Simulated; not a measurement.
Someone proposes this structure and relaxes it. [AlH2]+, start shape: bent 150.

```xyz
3

Al     0.0000     0.0000    -0.2546
H      1.4250     0.0000     0.1273
H     -1.4250     0.0000     0.1273
```
Charge +1, spin multiplicity 1.

Level of theory: PBE0-D3(BJ)/def2-TZVP, restricted as run.

After 5 energy evaluations the energy has fallen by 6.60 kcal/mol and the intended bonds are there, in a shape that is linear. The end point (D∞h): minimum.

Final geometry:
```xyz
3

Al     0.0000     0.0000     0.0002
H      1.5536     0.0000    -0.0001
H     -1.5536     0.0000    -0.0001
```

Bonds are judged by distance (1.2 times the sum of covalent radii, 1.32 for bridging hydrogen, 1.5 where pieces are held stiffly; atoms across a flat four-ring of two O, N, S or halogen bridges, and doubly bridged s-block atoms, are not joined).
